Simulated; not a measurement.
Reactions of CH$_{6}$O$_{2}$SSi, SMILES `CO[SiH](O)S`.

Program: an electronic-structure code. Geometries: PBE0-D4/def2-TZVP. ΔE: electronic, gas phase. CBS: MP2 limit from def2 TZ/QZ plus the TZ coupled-cluster correction, frozen cores. This one scheme is used for every species, atoms too. Functionals use def2-TZVPP. B3LYP here is the variant with VWN-RPA as its local correlation; programs differ in this. No spin–orbit coupling; open shells (•) take unrestricted orbitals. Spin–orbit coupling would lower the free atoms: a little for C, O, S, Si. For Ge outer-core shells are correlated without core-valence functions, so the limit isn't a true one: a few kJ/mol of doubt a bond, and 10 to 20 or more in all where bonds break to atoms. Scalar relativity is left out up to krypton. One conformer a species, not always the lowest.

```json
{"reaction": "`CO[SiH](O)S` + HCl → `CO[SiH](O)Cl` + H₂S", "B3LYP-D4 (kJ/mol)": "-49", "B2PLYP (kJ/mol)": "-51", "CCSD(T)/CBS(def2) (kJ/mol)": "-48"}
{"reaction": "`CO[SiH](O)S` + `O[SiH](Cl)[GeH3]` → `CO[Si@@H](O)[Si@@H](O)Cl` + `[SH][GeH3]`", "B3LYP-D4 (kJ/mol)": "48", "B2PLYP (kJ/mol)": "51", "CCSD(T)/CBS(def2) (kJ/mol)": "55"}
{"reaction": "`CO[SiH](O)S` + H–F → `CO[SiH](F)S` + H₂O", "B3LYP-D4 (kJ/mol)": "-40", "B2PLYP (kJ/mol)": "-42", "CCSD(T)/CBS(def2) (kJ/mol)": "-39"}
{"reaction": "`CO[SiH](O)S` + `O[SiH2]O` → `CO[SiH](O)O[SiH2]O` + H₂S", "B3LYP-D4 (kJ/mol)": "-78", "B2PLYP (kJ/mol)": "-75", "CCSD(T)/CBS(def2) (kJ/mol)": "-76"}
{"reaction": "`CO[SiH](O)S` → `O[SiH2]OCS`", "B3LYP-D4 (kJ/mol)": "100", "B2PLYP (kJ/mol)": "103", "CCSD(T)/CBS(def2) (kJ/mol)": "103"}
{"reaction": "`CO[SiH](O)S` + H–F → `CO[SiH](O)F` + H₂S", "B3LYP-D4 (kJ/mol)": "-100", "B2PLYP (kJ/mol)": "-105", "CCSD(T)/CBS(def2) (kJ/mol)": "-95"}
{"reaction": "`CO[SiH](O)S` → C• + 6 H• + 2 O• + S• + Si•", "B3LYP-D4 (kJ/mol)": "4054", "B2PLYP (kJ/mol)": "4017", "CCSD(T)/CBS(def2) (kJ/mol)": "4086"}
{"reaction": "`CO[SiH](O)S` → `CS[SiH](O)O`", "B3LYP-D4 (kJ/mol)": "-39", "B2PLYP (kJ/mol)": "-41", "CCSD(T)/CBS(def2) (kJ/mol)": "-45"}
{"reaction": "`CO[SiH](O)S` → `[CH2]` (triplet) + `O[SiH](O)S`", "B3LYP-D4 (kJ/mol)": "380", "B2PLYP (kJ/mol)": "374", "CCSD(T)/CBS(def2) (kJ/mol)": "380"}
{"reaction": "`CO[SiH](O)S` → `CO[Si]O` + H₂S", "B3LYP-D4 (kJ/mol)": "187", "B2PLYP (kJ/mol)": "186", "CCSD(T)/CBS(def2) (kJ/mol)": "198"}
```

Largest T1 diagnostic: 0.014, for `CO[Si]O`.

Wall-clock times of runs on species here (2 to 15 atoms): PBE0-D4/def2-TZVPP single point (18 runs), 0.15 to 8.5 s each on 2 to 4 threads, plus one NVIDIA H100 GPU for 2 of the runs; B3LYP-D4/def2-TZVPP single point (18 runs), 0.25 to 8 s each on 2 to 4 threads, plus one NVIDIA H100 GPU for 2 of the runs; PBE0-D4/def2-TZVP vibrational analysis (11 runs), 0.8 s to 2.4 min each on 2 to 4 threads; PBE0-D4/def2-TZVP relaxation (18 runs), 0.6 s to 2.1 min each on 2 to 4 threads, plus one NVIDIA H100 GPU for 3 of the runs. They ran on various AMD EPYC, Arm Neoverse and Intel Xeon processors (where recorded). Some hosts and some GPUs were shared with other jobs. The program was a development build.
